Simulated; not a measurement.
Calculated with an electronic-structure code (gas phase, PBE0-D4/def2-TZVP geometries, no zero-point term in ΔE). CBS: MP2 limit from def2 TZ/QZ plus the TZ coupled-cluster correction, frozen cores. DFT in def2-TZVPP. B3LYP here is the variant with VWN-RPA as its local correlation; programs differ in this. One conformer a species, not always the lowest.

Consider the isomerisation: `CS[Si]O[SiH3]` → `[SiH3]OC1[SiH2]S1`.

```tsv
level	ΔE (kJ/mol)	difference from CCSD(T)/CBS
PBE-D4	172.3	-11.6
r2SCAN-D4	170.4	-13.5
PBE0-D4	171.7	-12.2
B3LYP-D4	193.4	9.5
ωB97X-V	171.3	-12.6
ωB97M-V	188.8	4.9
B2PLYP	190.0	6.1
PBE	172.7	-11.2
r2SCAN	170.4	-13.5
PBE0	172.0	-11.9
B3LYP	194.2	10.3
HF/def2-TZVPP	201.1	17.2
MP2/def2-TZVPP	178.1	-5.8
SCS-MP2/def2-TZVPP	182.5	-1.4
CCSD/def2-TZVPP	189.3	5.4
CCSD(T)/def2-TZVPP	185.4	1.5
HF/def2-QZVPP	201.7	17.8
MP2/def2-QZVPP	177.4	-6.5
SCS-MP2/def2-QZVPP	181.7	-2.2
HF/CBS(def2)	201.8	17.9
MP2/CBS(def2)	176.5	-7.4
CCSD/CBS(def2)	187.7	3.8
CCSD(T)/CBS	183.9	0
```

Largest T1 diagnostic among the species: 0.014.

In def2-TZVPP, CCSD(T) changes the Hartree–Fock value by −15.6 kJ/mol (the triples alone add −3.9 kJ/mol) and MP2 changes it by −23.0 kJ/mol.

CCSD(T)/CBS has its own doubt, a few kJ/mol and more with outer-core shells, so smaller differences from it don't rank the levels.

Wall times of runs on species here (11 atoms): PBE-D4/def2-TZVPP single point (2 runs), 2.2 to 3.5 s each; B3LYP-D4/def2-TZVPP single point (2 runs), 4.4 to 7.5 s each; MP2/def2-QZVPP single point (2 runs), 20 to 30 s each; CCSD(T)/def2-TZVPP single point (2 runs), 1.7 to 3.5 min each. They ran on 4 threads of Arm Neoverse V1 or Intel Xeon Platinum 8488C. The hosts were shared with other jobs. The program was a development build.
